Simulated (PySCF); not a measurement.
Work out the structure from these simulated measurements.

Elements present: C, F, Ge and H. Monoisotopic mass: 235.8923 u.

- Triplet: lowest triplet excitation (Tamm–Dancoff): 7.66 eV [TDA CAM-B3LYP/def2-SVPD]
- Rotational structure: rotational constants A, B, C: 1.148, 0.974, 0.592 GHz [PBE0-D3(BJ)/def2-SVP]
- 13C NMR: chemical shifts (computed TMS as zero) by class: 134.1 (1 C), 15.0 (1 C) ppm [GIAO PBE0/pcSseg-1]
- Couplings: largest of the computed one-bond spin–spin couplings (means over like bonds): 19F–13C -337.5 (×3), 13C–1H +134.4, 13C–13C +62.9 Hz [B3LYP/pcJ-1 (pcSseg-1 on Ge), spin–dipole term left out for some pairs]
- 1H NMR: chemical shifts (computed TMS as zero) by class: 4.10 (6 H), 1.29 (1 H) ppm [GIAO PBE0/pcSseg-1]
- XPS: C1s 290.8, C1s 298.0, F1s 693.7 (×3) eV [ΔSCF SCAN, pcX-2 on the ionised atom, pcseg-1 elsewhere, spin-free X2C]
- UV, strongest line: among the 10 lowest singlet transitions: S2 at 8.41 eV (147 nm, f = 0.380) [TDDFT CAM-B3LYP/def2-SVPD]

The electronic properties come from PySCF, for the isolated species, density fitting. Levels stand in brackets. Isolated species at its PBE0-D3(BJ)/def2-SVP geometry, gas phase. The calculation (core ionisation apart) is non-relativistic and has no spin–orbit coupling, an omission that weighs most on germanium. Each NMR value is the plain mean over a class of atoms that symmetry, rotation or inversion makes alike.

Question: Which formula fits the mass and the elements?

Answer: C2H7F3Ge2 (calculated 235.8923). No other formula that holds each of these elements comes within 0.0003 u with a fitting electron parity and a possible valence count.

Question: Propose a structure and show how it fits.

Answer: Numbering: `[F:1][C:2]([F:3])([F:4])[CH:5]([GeH3:6])[GeH3:7]`. 2 carbons fall into 2 classes; from least to most shielded: CF3 carbon [C2] (134.1 ppm), sp3 carbon bound to germanium [C5] (15.0 ppm). Hydrogen classes from least to most shielded: 6 H on 2 like atoms (germanium bonded to C and 3 H), Ge6/Ge7 (4.10 ppm, a mean of values up to 0.5 ppm apart in this geometry), 1 H on an sp3 carbon bound to germanium, C5 (1.29 ppm). The couplings run between: -337.5 Hz, fluorine of a CF3 group [F1] and CF3 carbon [C2] (with 2 like pairs); +134.4 Hz, sp3 carbon bound to germanium [C5] and its hydrogen; +62.9 Hz, CF3 carbon [C2] and sp3 carbon bound to germanium [C5]. The core levels belong to: C1s 290.8 eV, sp3 carbon bound to germanium [C5]; C1s 298.0 eV, CF3 carbon [C2]; F1s 693.7 eV, fluorine of a CF3 group [F1/F3/F4]. One atom of each topological class was ionised and stands for its class. No core level of Ge was computed. The optimised geometry has point group Cs and is an asymmetric top. Structure: `FC(F)(F)[CH]([GeH3])[GeH3]`. The assignments are read from this structure; whether some other isomer fits the data as well wasn't checked. NMR values of atoms bound to Ge lack the spin–orbit term that these neighbours bring.

Conformer computed: `[F:1][C:2]([F:3])([F:4])[CH:5]([GeH3:6])[GeH3:7]`: F1–C2–C5–Ge6 -63°.

Run times: 5 timed runs behind this (inputs of 14 atoms) took 64 s to 11 min of wall time each (median 3.9 min), on one thread of Arm Neoverse N1. For example: PBE0/pcSseg-1 NMR shielding, 64 s; PBE0-D3(BJ)/def2-SVP geometry optimisation, 3.9 min; TDDFT CAM-B3LYP/def2-SVPD, 11 min. This isn't a like-for-like benchmark. The hosts were shared, so the times are rough.
